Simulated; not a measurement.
Z-matrix (Å, degrees):
```
C
C 1 1.275
Se 1 1.942 2 74.7
O 1 1.315 2 146.6 3 -180.0
H 2 1.072 1 155.2 3 180.0
H 4 0.963 1 109.4 2 -180.0
```

Total charge 0; spin multiplicity 1.

(1) List the CAM-B3LYP/def2-TZVPP orbital energies in eV. (An estimate is asked.)

## Answers

(1) Computed: Occupied: -12352.72, -1581.88, -1420.12, -1420.08, -1419.99, -524.67, -281.92, -279.89, -214.47, -158.66, -158.51, -158.22, -59.48, -59.46, -59.23, -59.10, -59.06, -32.64, -25.33, -19.95, -18.67, -16.47, -15.24, -14.24, -11.10, -10.31, -9.68, -6.76. Lowest empty: 0.30, 1.18, 1.63, 1.67, 3.39, 4.30, 5.61, 6.02.
